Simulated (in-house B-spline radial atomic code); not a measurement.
Ionisation energies with and without relativity, with size and susceptibility from the Dirac run. Dirac energy differences include first-order Breit, QED and recoil terms. NIST's values go from ground level to ground level; the uncertainty of those that are theory runs from under 0.1 % in few-electron ions to several per cent in heavy many-electron ones. Computed with an all-electron radial atomic-structure program (B-spline basis): non-relativistic Hartree-Fock and Dirac-Hartree-Fock, averages of the configuration (point nuclei without relativity, finite nuclei with it).

| ion | configuration | configuration after | ionisation non-relativistic (eV) | ionisation Dirac Breit and QED (eV) | tabulated value (eV) | tabulated kind | radius at density 0.001 (bohr) | diamagnetic susceptibility (10⁻⁶ cm³/mol) |
| --- | --- | --- | --- | --- | --- | --- | --- | --- |
| Li2+ | 1s1 | bare | 122.45 | 122.45 | 122.4544 | tabulated theory | 1.51 | -0.26392 |
| Be2+ | 1s2 | 1s1 | 152.69 | 152.69 | 153.8962 | tabulated theory | 1.451 | -0.36706 |
| Si2+ | [Ne] 3s2 | [Ne] 3s1 | ? | ? | ? | measured | ? | ? |
| P2+ | [Ne] 3s2 3p1 | [Ne] 3s2 | 29.43 | 29.42 | 30.20264 | measured | 3.478 | -11.138 |
| Tc2+ | [Kr] 4d5 | [Kr] 4d4 | 27.50 | 27.09 | 29.55 | semi-empirical | 3.514 | -24.587 |
| I2+ | [Kr] 4d10 5s2 5p3 | [Kr] 4d10 5s2 5p2 | ? | ? | ? | measured | ? | ? |
| Pb2+ | [Xe] 4f14 5d10 6s2 | [Xe] 4f14 5d10 6s1 | 26.10 | 29.78 | 31.9373 | measured | 3.728 | -36.468 |
| Np2+ | [Rn] 5f5 | [Rn] 5f4 | 23.37 | 17.28 | 19.7 | semi-empirical | 3.782 | -45.487 |
| Bk2+ | [Rn] 5f9 | [Rn] 5f8 | ? | ? | ? | semi-empirical | ? | ? |
| Md2+ | [Rn] 5f13 | [Rn] 5f12 | 33.41 | 24.12 | 24.3 | semi-empirical | 3.444 | -40.687 |

Problem. Fill in the row of Si2+.

Solution. ionisation non-relativistic (eV): 31.96; ionisation Dirac Breit and QED (eV): 32.02; tabulated value (eV): 33.493; radius at density 0.001 (bohr): 3.462; diamagnetic susceptibility (10⁻⁶ cm³/mol): -9.4294.

Problem. Fill in the row of I2+.

Solution. ionisation non-relativistic (eV): 28.38; ionisation Dirac Breit and QED (eV): 28.53; tabulated value (eV): 29.57; radius at density 0.001 (bohr): 3.938; diamagnetic susceptibility (10⁻⁶ cm³/mol): -33.456.

Problem. Fill in the row of Bk2+.

Solution. ionisation non-relativistic (eV): 28.55; ionisation Dirac Breit and QED (eV): 20.97; tabulated value (eV): 21.6; radius at density 0.001 (bohr): 3.595; diamagnetic susceptibility (10⁻⁶ cm³/mol): -43.029.

Run times: 38 timed runs behind this took 0.01 to 2.4 s of wall time each (median 0.17 s), on one thread (processor not recorded).
